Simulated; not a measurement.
The geometry has D2d symmetry (within 0.05 Å) and had no frequency check at the DFT level, so a distortion to lower symmetry isn't ruled out.

# Ge29H32(F)4 nanodot, groups spread as far apart as possible (charge 0, multiplicity 1)

The numbers are results of PBE-D3(BJ)/def2-SVP, not measurements.

```json
{
  "HOMO": "-6.11 eV",
  "dipole_moment": "0.00 D",
  "LUMO": "-2.70 eV",
  "HOMO–LUMO gap": "3.41 eV",
  "vertical ionisation energy (Delta-SCF)": "7.40 eV",
  "vertical electron affinity (Delta-SCF)": "1.42 eV",
  "total_energy": "-60635.3748 Ha"
}
```

Bonded distances (Å): Ge1–Ge2 2.464, Ge1–Ge3 2.464, Ge1–Ge4 2.464, Ge1–Ge5 2.464, Ge2–Ge6 2.464, Ge2–Ge8 2.459, Ge2–Ge11 2.459, Ge3–Ge7 2.459, Ge3–Ge9 2.464, Ge3–Ge12 2.459, Ge4–Ge10 2.459, Ge4–Ge14 2.464, Ge4–Ge15 2.459, Ge5–Ge13 2.459, Ge5–Ge16 2.459, Ge5–Ge17 2.464, Ge6–Ge18 2.458, Ge6–Ge20 2.458, Ge6–F62 1.787, Ge7–Ge18 2.456, Ge7–Ge21 2.454, Ge7–H30 1.559, Ge8–Ge19 2.456, Ge8–Ge22 2.454, Ge8–H31 1.559, Ge9–Ge19 2.458, Ge9–Ge23 2.458, Ge9–F64 1.787, Ge10–Ge20 2.456, Ge10–Ge21 2.454, Ge10–H32 1.559, Ge11–Ge24 2.456, Ge11–Ge25 2.454, Ge11–H33 1.559, Ge12–Ge26 2.454, Ge12–Ge27 2.456, Ge12–H34 1.559, Ge13–Ge22 2.454, Ge13–Ge23 2.456, Ge13–H35 1.559, Ge14–Ge24 2.458, Ge14–Ge28 2.458, Ge14–F65 1.787, Ge15–Ge26 2.454, Ge15–Ge29 2.456, Ge15–H36 1.559, Ge16–Ge25 2.454, Ge16–Ge28 2.456, Ge16–H37 1.559, Ge17–Ge27 2.458, Ge17–Ge29 2.458, Ge17–F63 1.787, Ge18–H38 1.558, Ge18–H39 1.550, Ge19–H40 1.550, Ge19–H41 1.558, Ge20–H42 1.558, Ge20–H43 1.550, Ge21–H44 1.560, Ge21–H45 1.552, Ge22–H46 1.560, Ge22–H47 1.552, Ge23–H48 1.558, Ge23–H49 1.550, Ge24–H50 1.550, Ge24–H51 1.558, Ge25–H52 1.552, Ge25–H53 1.560, Ge26–H54 1.552, Ge26–H55 1.560, Ge27–H56 1.550, Ge27–H57 1.558, Ge28–H58 1.558, Ge28–H59 1.550, Ge29–H60 1.550, Ge29–H61 1.558. Angles (°): Ge2–Ge1–Ge3 109.7, Ge2–Ge1–Ge4 109.7, Ge2–Ge1–Ge5 109.0, Ge3–Ge1–Ge4 109.0, Ge3–Ge1–Ge5 109.7, Ge4–Ge1–Ge5 109.7, Ge1–Ge2–Ge6 107.2, Ge1–Ge2–Ge8 109.6, Ge1–Ge2–Ge11 109.6, Ge6–Ge2–Ge8 110.4, Ge6–Ge2–Ge11 110.4, Ge8–Ge2–Ge11 109.7, Ge1–Ge3–Ge7 109.6, Ge1–Ge3–Ge9 107.2, Ge1–Ge3–Ge12 109.6, Ge7–Ge3–Ge9 110.4, Ge7–Ge3–Ge12 109.7, Ge9–Ge3–Ge12 110.4, Ge1–Ge4–Ge10 109.6, Ge1–Ge4–Ge14 107.2, Ge1–Ge4–Ge15 109.6, Ge10–Ge4–Ge14 110.4, Ge10–Ge4–Ge15 109.7, Ge14–Ge4–Ge15 110.4, Ge1–Ge5–Ge13 109.6, Ge1–Ge5–Ge16 109.6, Ge1–Ge5–Ge17 107.2, Ge13–Ge5–Ge16 109.7, Ge13–Ge5–Ge17 110.4, Ge16–Ge5–Ge17 110.4, Ge2–Ge6–Ge18 113.8, Ge2–Ge6–Ge20 113.8, Ge2–Ge6–F62 106.2, Ge18–Ge6–Ge20 105.9, Ge18–Ge6–F62 108.5, Ge20–Ge6–F62 108.5, Ge3–Ge7–Ge18 112.6, Ge3–Ge7–Ge21 112.2, Ge3–Ge7–H30 108.7, Ge18–Ge7–Ge21 103.9, Ge18–Ge7–H30 109.6, Ge21–Ge7–H30 109.8, Ge2–Ge8–Ge19 112.6, Ge2–Ge8–Ge22 112.2, Ge2–Ge8–H31 108.7, Ge19–Ge8–Ge22 103.9, Ge19–Ge8–H31 109.6, Ge22–Ge8–H31 109.8, Ge3–Ge9–Ge19 113.8, Ge3–Ge9–Ge23 113.8, Ge3–Ge9–F64 106.2, Ge19–Ge9–Ge23 105.9, Ge19–Ge9–F64 108.5, Ge23–Ge9–F64 108.5, Ge4–Ge10–Ge20 112.6, Ge4–Ge10–Ge21 112.2, Ge4–Ge10–H32 108.7, Ge20–Ge10–Ge21 103.9, Ge20–Ge10–H32 109.6, Ge21–Ge10–H32 109.8, Ge2–Ge11–Ge24 112.6, Ge2–Ge11–Ge25 112.2, Ge2–Ge11–H33 108.7, Ge24–Ge11–Ge25 103.9, Ge24–Ge11–H33 109.6, Ge25–Ge11–H33 109.8, Ge3–Ge12–Ge26 112.2, Ge3–Ge12–Ge27 112.6, Ge3–Ge12–H34 108.7, Ge26–Ge12–Ge27 103.9, Ge26–Ge12–H34 109.8, Ge27–Ge12–H34 109.6, Ge5–Ge13–Ge22 112.2, Ge5–Ge13–Ge23 112.6, Ge5–Ge13–H35 108.7, Ge22–Ge13–Ge23 103.9, Ge22–Ge13–H35 109.8, Ge23–Ge13–H35 109.6, Ge4–Ge14–Ge24 113.8, Ge4–Ge14–Ge28 113.8, Ge4–Ge14–F65 106.2, Ge24–Ge14–Ge28 105.9, Ge24–Ge14–F65 108.5, Ge28–Ge14–F65 108.5, Ge4–Ge15–Ge26 112.2, Ge4–Ge15–Ge29 112.6, Ge4–Ge15–H36 108.7, Ge26–Ge15–Ge29 103.9, Ge26–Ge15–H36 109.8, Ge29–Ge15–H36 109.6, Ge5–Ge16–Ge25 112.2, Ge5–Ge16–Ge28 112.6, Ge5–Ge16–H37 108.7, Ge25–Ge16–Ge28 103.9, Ge25–Ge16–H37 109.8, Ge28–Ge16–H37 109.6, Ge5–Ge17–Ge27 113.8, Ge5–Ge17–Ge29 113.8, Ge5–Ge17–F63 106.2, Ge27–Ge17–Ge29 105.9, Ge27–Ge17–F63 108.5, Ge29–Ge17–F63 108.5, Ge6–Ge18–Ge7 107.0, Ge6–Ge18–H38 107.7, Ge6–Ge18–H39 112.6, Ge7–Ge18–H38 107.5, Ge7–Ge18–H39 113.1, H38–Ge18–H39 108.6, Ge8–Ge19–Ge9 107.0, Ge8–Ge19–H40 113.1, Ge8–Ge19–H41 107.5, Ge9–Ge19–H40 112.6, Ge9–Ge19–H41 107.7, H40–Ge19–H41 108.6, Ge6–Ge20–Ge10 107.0, Ge6–Ge20–H42 107.7, Ge6–Ge20–H43 112.6, Ge10–Ge20–H42 107.5, Ge10–Ge20–H43 113.1, H42–Ge20–H43 108.6, Ge7–Ge21–Ge10 109.8, Ge7–Ge21–H44 107.3, Ge7–Ge21–H45 112.0, Ge10–Ge21–H44 107.3, Ge10–Ge21–H45 112.0, H44–Ge21–H45 108.2, Ge8–Ge22–Ge13 109.8, Ge8–Ge22–H46 107.3, Ge8–Ge22–H47 112.0, Ge13–Ge22–H46 107.3, Ge13–Ge22–H47 112.0, H46–Ge22–H47 108.2, Ge9–Ge23–Ge13 107.0, Ge9–Ge23–H48 107.7, Ge9–Ge23–H49 112.6, Ge13–Ge23–H48 107.5, Ge13–Ge23–H49 113.1, H48–Ge23–H49 108.6, Ge11–Ge24–Ge14 107.0, Ge11–Ge24–H50 113.1, Ge11–Ge24–H51 107.5, Ge14–Ge24–H50 112.6, Ge14–Ge24–H51 107.7, H50–Ge24–H51 108.6, Ge11–Ge25–Ge16 109.8, Ge11–Ge25–H52 112.0, Ge11–Ge25–H53 107.3, Ge16–Ge25–H52 112.0, Ge16–Ge25–H53 107.3, H52–Ge25–H53 108.2, Ge12–Ge26–Ge15 109.8, Ge12–Ge26–H54 112.0, Ge12–Ge26–H55 107.3, Ge15–Ge26–H54 112.0, Ge15–Ge26–H55 107.3, H54–Ge26–H55 108.2, Ge12–Ge27–Ge17 107.0, Ge12–Ge27–H56 113.1, Ge12–Ge27–H57 107.5, Ge17–Ge27–H56 112.6, Ge17–Ge27–H57 107.7, H56–Ge27–H57 108.6, Ge14–Ge28–Ge16 107.0, Ge14–Ge28–H58 107.7, Ge14–Ge28–H59 112.6, Ge16–Ge28–H58 107.5, Ge16–Ge28–H59 113.1, H58–Ge28–H59 108.6, Ge15–Ge29–Ge17 107.0, Ge15–Ge29–H60 113.1, Ge15–Ge29–H61 107.5, Ge17–Ge29–H60 112.6, Ge17–Ge29–H61 107.7, H60–Ge29–H61 108.6.
Charge 0, spin multiplicity 1.
